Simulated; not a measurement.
Calculated with an electronic-structure code (gas phase, PBE0-D4/def2-TZVP geometries, no zero-point term in ΔE). CBS: MP2 limit from def2 TZ/QZ plus the TZ coupled-cluster correction, frozen cores. DFT in def2-TZVPP. B3LYP here is the variant with VWN-RPA as its local correlation; programs differ in this. HSE06 is defined as in plane-wave codes. For Ga outer-core shells are correlated without core-valence functions, which leaves a few kJ/mol of doubt a bond. Scalar relativity is left out up to krypton. One conformer a species, not always the lowest.

Consider the isomerisation: `[SiH3]C[NH][GaH2]` → `C[N]([SiH3])[GaH2]`.

```
             level  ΔE (kcal/mol)  difference from CCSD(T)/CBS
       LDA (SPW92)          -12.6                          2.9
            PBE-D4          -12.7                          2.8
         revPBE-D4          -13.0                          2.5
           BLYP-D4          -14.0                          1.5
            B97M-V          -15.0                          0.5
           PBE0-D4          -13.8                          1.7
        r2SCANh-D4          -14.7                          0.8
        r2SCAN0-D4          -15.0                          0.5
          BHLYP-D4          -16.2                         -0.7
      CAM-B3LYP-D4          -14.9                          0.6
           ωB97X-V          -14.8                          0.7
           ωB97M-V          -14.8                          0.7
            B2PLYP          -15.1                          0.4
          PBE-QIDH          -15.3                          0.2
               PBE          -12.2                          3.3
            revPBE          -11.9                          3.6
              BLYP          -13.0                          2.5
            r2SCAN          -14.4                          1.1
              PBE0          -13.4                          2.1
             B3LYP          -14.0                          1.5
           r2SCANh          -14.6                          0.9
           r2SCAN0          -14.9                          0.6
             HSE06          -13.4                          2.1
             BHLYP          -15.4                          0.1
         CAM-B3LYP          -14.5                          1.0
           LC-ωPBE          -13.9                          1.6
RPA@PBE/def2-TZVPP          -15.6                         -0.1
       HF/def2-SVP          -15.8                         -0.3
      MP2/def2-SVP          -15.2                          0.3
     CCSD/def2-SVP          -14.6                          0.9
  CCSD(T)/def2-SVP          -14.5                          1.0
     HF/def2-TZVPP          -16.8                         -1.3
    MP2/def2-TZVPP          -16.5                         -1.0
CCSD(T)/def2-TZVPP          -15.6                         -0.1
     HF/def2-QZVPP          -17.0                         -1.5
    MP2/def2-QZVPP          -16.5                         -1.0
SCS-MP2/def2-QZVPP          -16.6                         -1.1
      HF/CBS(def2)          -17.0                         -1.5
     MP2/CBS(def2)          -16.3                         -0.8
    CCSD/CBS(def2)          -15.6                         -0.1
       CCSD(T)/CBS          -15.5                            0
```

(1) What do rigid-rotor, harmonic-oscillator terms from PBE0-D4/def2-TZVP frequencies (298.15 K, 1 bar) make of the CCSD(T)/CBS value? (Estimate.)

Largest T1 diagnostic among the species: 0.015.

## Answers

(1) The calculation gave: ΔZPE = +0.2 kcal/mol, ΔH = -15.2 kcal/mol, ΔS = -4 J/(mol·K), ΔG = -14.9 kcal/mol. Modes under 50 cm⁻¹ make the entropy rough.

From BLYP to BHLYP (50 % exact exchange), in def2-TZVPP and without D4, ΔE moves by −2.4 kcal/mol. Leaving LDA and LC-ωPBE aside and taking each functional with its dispersion term where it has one, the values spread over 3.5 kcal/mol, from BHLYP-D4 to PBE-D4.

CCSD(T)/CBS has its own doubt, a few kJ/mol and more with outer-core shells, so smaller differences from it don't rank the levels.

Wall-clock times of runs on species here (12 atoms): BLYP-D4/def2-TZVPP single point (2 runs), 2.1 to 2.3 s each; LC-wPBE/def2-TZVPP single point (2 runs), 2.8 to 3.5 s each; B3LYP-D4/def2-TZVPP single point (2 runs), 4.9 to 6 s each; CCSD(T)/def2-SVP single point (2 runs), 7 to 8 s each; MP2/def2-QZVPP single point (2 runs), 25 to 39 s each; CCSD(T)/def2-TZVPP single point (2 runs), 3.2 to 3.5 min each. They ran on 4 threads of Arm Neoverse V2. The hosts were shared, and the program was a development build.
